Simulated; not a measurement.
All-electron atom: Zr+ in [Kr] 4d2 4f1 (not the ground configuration). Calculated with a radial shooting solver on a logarithmic mesh with Libxc functionals: scalar-relativistic Kohn-Sham, MS2 meta-GGA, spin-unpolarised, spherical densities, finite nucleus; meta-GGA in the generalised Kohn-Sham scheme; Fermi nuclear charge, rms radius 4.2694 fm.

X-ray form factor f0, the Fourier transform of the density (f0(0) = 39):

| sin(theta)/lambda (1/angstrom) | f0 (electrons) |
|---|---|
| 0.05 | 37.626 |
| 0.1 | 35.918 |
| 0.15 | 33.870 |
| 0.2 | 31.552 |
| 0.25 | 29.252 |
| 0.3 | 27.122 |
| 0.4 | 23.567 |
| 0.5 | 20.856 |
| 0.6 | 18.673 |
| 0.8 | 14.995 |
| 1 | 11.884 |
| 1.25 | 9.009 |
| 1.5 | 7.238 |
| 2 | 5.551 |

Time and hardware: the calculation behind this took 0.08 s on one thread (processor not recorded).
